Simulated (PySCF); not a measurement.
AgF, charge -1, doublet, at a GFN2-xTB geometry (such geometries of metal compounds can be far from the true shape) (the multiplicity is a formal guess) (core potentials on Ag), with bond 2-1 at 1.3 times its length.

The PySCF input:
```python
from pyscf import gto, scf, dft

mol = gto.M(
    atom='''
Ag   -0.000000   -0.000000   -0.381617
F     0.000000    0.000000    2.705242
''',
    basis='def2-sv(p)',
    ecp={'Ag': 'def2-sv(p)'},
    charge=-1,
    spin=1,
    verbose=4,
)

mf = dft.UKS(mol)
mf.xc = 'b3lyp'
mf.kernel()
```

### Question
What does this run give for the <S^2>, Mulliken (on the basis functions themselves) charges in atom order, HOMO energy?

### Answer

The <S^2> is 0.760, the Mulliken (on the basis functions themselves) charges in atom order is Ag1 -0.43, F2 -0.57 and the HOMO energy comes out as -0.11 eV.

These values belong to the state on which the SCF converged, which isn't shown to be the lowest. def2-SV(P) has no diffuse functions, which an anion needs, so the HOMO energy and the split of the charge between Ag and F can change markedly in a larger basis with them.
